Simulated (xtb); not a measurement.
xtb input (GFN1-xTB):

```bash
xtb mol.xyz --gfn 1 --sp --chrg -1 --uhf 0
```
mol.xyz:
```
3

Cu     0.00000000     0.00000000     0.00000000
Br     0.00000000     0.00000000     2.29911170
Br    -0.00000000    -0.00000000    -2.29911170
```

End of the output:

```
         :::::::::::::::::::::::::::::::::::::::::::::::::::::
         ::                     SUMMARY                     ::
         :::::::::::::::::::::::::::::::::::::::::::::::::::::
         :: total energy             -12.600982190425 Eh    ::
         :: gradient norm              0.011962190458 Eh/a0 ::
         :: HOMO-LUMO gap              6.676853283418 eV    ::
         ::.................................................::
         :: SCC energy               -12.611018796122 Eh    ::
         :: -> electrostatic           0.119021419252 Eh    ::
         :: repulsion energy           0.011056566184 Eh    ::
         :: dispersion energy         -0.001019960487 Eh    ::
         :: halogen bond corr.         0.000000000000 Eh    ::
         :: add. restraining           0.000000000000 Eh    ::
         :: total charge              -1.000000000000 e     ::
         :::::::::::::::::::::::::::::::::::::::::::::::::::::

           -------------------------------------------------
          |                Property Printout                |
           -------------------------------------------------

    * Orbital Energies and Occupations

         #    Occupation            Energy/Eh            Energy/eV
      -------------------------------------------------------------
         1        2.0000           -0.4439926             -12.0817
         2        2.0000           -0.4355584             -11.8521
         3        2.0000           -0.2380466              -6.4776
         4        2.0000           -0.2197750              -5.9804
         5        2.0000           -0.2197750              -5.9804
         6        2.0000           -0.2158983              -5.8749
         7        2.0000           -0.2158983              -5.8749
         8        2.0000           -0.2034910              -5.5373
         9        2.0000           -0.1998910              -5.4393
        10        2.0000           -0.1977790              -5.3818
        11        2.0000           -0.1977790              -5.3818
        12        2.0000           -0.1770356              -4.8174
        13        2.0000           -0.1770356              -4.8174 (HOMO)
        14                          0.0683342               1.8595 (LUMO)
        15                          0.0683342               1.8595
        16                          0.0718763               1.9559
Note: The following floating-point exceptions are signalling: IEEE_DENORMAL
normal termination of xtb
        17                          0.1689407               4.5971
        18                          0.1691546               4.6029
        19                          0.1691546               4.6029
        20                          0.1693511               4.6083
        21                          0.1693511               4.6083
        22                          0.1810952               4.9279
        23                          0.1810952               4.9279
        24                          0.3032240               8.2511
       ...                                ...                  ...
        27                          0.9431468              25.6643
      -------------------------------------------------------------
                  HL-Gap            0.2453698 Eh            6.6769 eV
             Fermi-level           -0.0543507 Eh           -1.4790 eV

  Mulliken/CM5 charges         n(s)   n(p)   n(d)
     1Cu   -0.43971 -0.36133   0.658  0.821  9.961
     2Br   -0.28014 -0.31934   1.908  5.381 -0.009
     3Br   -0.28014 -0.31934   1.908  5.381 -0.009

Wiberg/Mayer (AO) data.
largest (>0.10) Wiberg bond orders for each atom

 ---------------------------------------------------------------------------
     #   Z sym  total        # sym  WBO       # sym  WBO       # sym  WBO
 ---------------------------------------------------------------------------
     1  29 Cu   2.237 --     3 Br   1.118     2 Br   1.118
     2  35 Br   1.165 --     1 Cu   1.118
     3  35 Br   1.165 --     1 Cu   1.118
 ---------------------------------------------------------------------------

Topologies differ in total number of bonds
Writing topology from bond orders to xtbtopo.mol

 dipole moment from electron density (au)
     X       Y       Z
   0.0000  -0.0000  -0.0000  total (Debye):    0.000

           -------------------------------------------------
          | TOTAL ENERGY              -12.600982190425 Eh   |
          | GRADIENT NORM               0.011962190458 Eh/α |
          | HOMO-LUMO GAP               6.676853283418 eV   |
           -------------------------------------------------

------------------------------------------------------------------------
------------------------------------------------------------------------
 total:
 SCF:
```
